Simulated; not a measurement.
Values are calculated unless marked as measured or tabulated.
Ionisation of Db, [Rn] 5f14 6d3 7s2, to Db+, [Rn] 5f14 6d2 7s2, under several functionals. Dirac Kohn-Sham, spin-unpolarised, spherical densities, point nucleus; open shells are shared between the two j in proportion to 2j + 1; a radial shooting solver on a logarithmic mesh with Libxc functionals.

functional,E(Db) (hartree),Exc (hartree),IE (eV),-e(HOMO) (eV),<r> HOMO (bohr),IE error (eV)
"LDA (Slater exchange, VWN5 correlation)",-39773.6565,-599.0043,6.905,2.716,2.664,+0.105
PW91,-39795.8291,-621.3706,6.720,2.576,2.688,-0.080
revPBE,-39793.7976,-619.3189,6.589,2.465,2.695,-0.211
BP86,-39796.5827,-622.1265,6.806,2.656,2.677,+0.006

NIST Atomic Spectra Database: 6.8 eV (theoretical). Closest: BP86. The Delta-SCF values span 0.32 eV, the total energies 22.93 hartree. The highest occupied level is 6d5/2. Spin polarisation and multiplet splitting are left out, so open shells lie too high by an amount that depends on their filling. Sharing an open shell by 2j + 1 raises it above the true ground level by a part of the spin-orbit splitting, which enters the differences from NIST.

Beside tabulated values, note that spin-unpolarised runs miss the spin-polarisation part of the exchange energy of open shells.

Cost: 8 timed runs behind this needed 0.27 to 0.52 s of wall time each (median 0.32 s), on one thread (processor not recorded).
